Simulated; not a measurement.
No43+, configuration [Kr] 4d10 4f13.

Method: scalar-relativistic Kohn-Sham, PBE, spin-polarised, spherical densities, finite nucleus; open shells are filled with parallel spins first (spin-orbit coupling, left out, can overturn this in heavy ions); Fermi nuclear charge, rms radius 5.9 fm (estimated from 0.836 A^(1/3) + 0.57 fm); computed with a radial shooting solver on a logarithmic mesh with Libxc functionals.

Energy parts (hartree):
| part | energy |
|---|---|
| total | -35515.9312 |
| kinetic | 44093.6905 |
| electron-nucleus | -88280.7450 |
| Hartree | 9176.3537 |
| exchange-correlation | -505.2304 |

Orbitals (lengths in bohr, moments of r in powers of bohr; <r^-3> diverges for s and p1/2):
orbital,occ.,eigenvalue (hartree),<r^-3>,<r^4>,<1/r>
1s up,1,-5571.056,-,1.105e-07,149.8
1s down,1,-5571.056,-,1.105e-07,149.8
2s up,1,-1133.656,-,0.00001429,35.41
2s down,1,-1133.654,-,0.00001429,35.41
2p up,3,-914.7823,74800,0.00001469,27.64
2p down,3,-914.7801,74800,0.00001469,27.64
3s up,1,-338.2324,-,0.0004983,12.92
3s down,1,-338.1782,-,0.0004981,12.92
3p up,3,-278.7248,19030,0.0006485,10.79
3p down,3,-278.6645,19030,0.0006481,10.79
3d up,5,-235.4052,1902,0.0005063,9.868
3d down,5,-235.3578,1903,0.0005059,9.869
4s up,1,-131.1975,-,0.009024,5.757
4s down,1,-131.1166,-,0.009030,5.755
4p up,3,-111.3923,5528,0.01286,4.938
4p down,3,-111.3189,5524,0.01287,4.936
4d up,5,-94.63164,524.3,0.01482,4.488
4d down,5,-94.55915,523.8,0.01484,4.486
4f up,7,-78.35113,125.4,0.01284,4.179
4f down,6,-78.26589,125.3,0.01287,4.178
5s up,0,-67.39319,-,0.09829,2.988
5s down,0,-67.35669,-,0.09842,2.987
5p up,0,-59.60751,2029,0.1376,2.651
5p down,0,-59.57676,2027,0.1378,2.650

The highest occupied level is 4f down at -2129.7 eV. For comparison, the ionisation energy in NIST's Atomic Spectra Database is 2010 eV (theoretical). In exact Kohn-Sham theory the highest level is minus the ionisation energy, but local and semilocal functionals leave it too shallow, through self-interaction and a potential that decays too fast; potentials with the right tail come closer. Summed over all electrons, <r^2> = 3.234 bohr^2, which gives a Langevin (diamagnetic) susceptibility term of -2.56 x 10^-6 cm^3/mol. The electron density at the nucleus is 1.633e+07 e/bohr^3 (large components only). The density falls to 0.001 e/bohr^3 at r = 0.92 bohr.

The calculation behind this took 0.23 s (wall time) on one thread (processor not recorded).
